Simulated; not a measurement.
The numbers below are computed, except where a source is named.
Ionisation ladder of nitrogen, from N to N6+. Each ion is in the ground configuration listed by NIST, and IE = E(next ion) - E(this ion), with E = 0 for the bare nucleus. Code: a radial shooting solver on a logarithmic mesh with Libxc functionals. Model: Dirac Kohn-Sham, PBEsol, spin-unpolarised, spherical densities, point nucleus; open shells fill j = l - 1/2 first.

species  configuration  E (hartree)  IE, Delta-SCF (eV)  -e(HOMO) (eV)   HOMO  <r> HOMO (bohr)  IE, NIST (eV)       kind  error (eV)
N         [He] 2s2 2p3    -54.24242              13.508          7.025  2p3/2             1.48         14.534       exp.      -1.026
N+        [He] 2s2 2p2    -53.74601              28.749         20.607  2p1/2             1.28         29.601  semi-emp.      -0.852
N2+       [He] 2s2 2p1    -52.68948              46.904         37.379  2p1/2             1.14         47.445  semi-emp.      -0.541
N3+           [He] 2s2    -50.96578              77.517         67.854  2s1/2             1.11         77.474       exp.      +0.044
N4+           [He] 2s1    -48.11708              96.525         87.222  2s1/2             1.06         97.890       exp.      -1.365
N5+               [He]    -44.56986              558.71         509.47  1s1/2            0.228         552.07     theory        +6.6
N6+                1s1    -24.03782              654.10         608.15  1s1/2            0.217         667.05     theory       -12.9

Reference values: NIST Atomic Spectra Database (exp. = measured, semi-emp. = semi-empirical, theory = theoretical value adopted there). The ionisation energy per charge of the ion left behind rises most, in proportion, at N5+ ([He]), from 19.305 to 93.118 eV. Against the entries that are not theoretical the mean signed error is -2.5 % and the largest -7.1 %. Spin polarisation and multiplet splitting are left out, so open shells lie too high by an amount that depends on their filling.

Beside tabulated values, note that spin-unpolarised runs miss the spin-polarisation part of the exchange energy of open shells.

Cost: 7 timed runs behind this took 0.03 to 5.2 s of wall time each (median 0.05 s), on one thread (processor not recorded).
